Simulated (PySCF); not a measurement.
One molecule, one basis, several functionals.

Species: CH6N2OSi2.
SMILES: `C(N1[SiH2]N[SiH2]1)=O`

Torsions of this conformer, `[O:1]=[CH:2][N:3]1[SiH2:4][NH:5][SiH2:6]1`: O1–C2–N3–Si4 180°.

PySCF, def2-SVPD basis, density fitting, gas phase, PBE0-D3(BJ)/def2-SVP geometry; singlet excitations by full TDDFT with frozen cores and triplets by Tamm–Dancoff TDDFT. One functional is left out:

```
functional  exact exchange (%)  HOMO energy (eV)  LUMO energy (eV)  lowest singlet excitation (eV)  lowest triplet excitation (eV)  dipole moment (D)  mean polarisability (au)
       LDA                   0             -6.28             -1.87                            4.55                            4.34              4.190                      84.5
       PBE                   0             -6.12             -1.63                            4.62                            4.42              4.121                      83.2
      PBE0                  25             -7.74             -0.79                            5.38                            4.83              4.234                      78.8
 BHandHLYP                  50             -9.14              0.02                            5.64                            5.12              4.358                      75.4
```

Problem. Predict the row of B3LYP (20 % exact exchange) by straight lines through the other rows, and check it.

Solution. 
| property | line | computed | computed − line | PBE0 (25 %), for comparison |
| --- | --- | --- | --- | --- |
| HOMO energy (eV) | -7.39 | -7.47 | -0.08 | -7.74 |
| LUMO energy (eV) | -1.02 | -1.00 | +0.02 | -0.79 |
| lowest singlet excitation (eV) | 5.08 | 5.34 | +0.26 | 5.38 |
| lowest triplet excitation (eV) | 4.70 | 4.83 | +0.13 | 4.83 |
| dipole moment (D) | 4.231 | 4.250 | +0.019 | 4.234 |
| mean polarisability (au) | 80.3 | 79.4 | -0.9 | 78.8 |

Problem. Which of these properties follows the share of exact exchange most closely, and which least?

Solution. Most closely the HOMO energy, least the dipole moment; the correlations over the tabulated rows are HOMO energy -0.999, LUMO energy 0.993, lowest triplet excitation 0.990, mean polarisability -0.987, lowest singlet excitation 0.969, dipole moment 0.953. The HOMO energy moves by -0.591 eV for every 10 %. Functionals with the same share still differ in their other parts: at 0 % LDA and PBE differ by 0.16 eV in it.

Wall-clock times with 12 atoms in the input: TDDFT LDA/def2-SVPD, 98 s; TDDFT BHandHLYP/def2-SVPD, 2.4 min; TDDFT B3LYP/def2-SVPD, 2.6 min; TDDFT PBE/def2-SVPD, 3 min; TDDFT PBE0/def2-SVPD, 3.8 min. They ran on one thread of Intel Xeon Platinum 8488C. Each time covers all that its run computed. The hosts were shared with other jobs, which can slow a run.
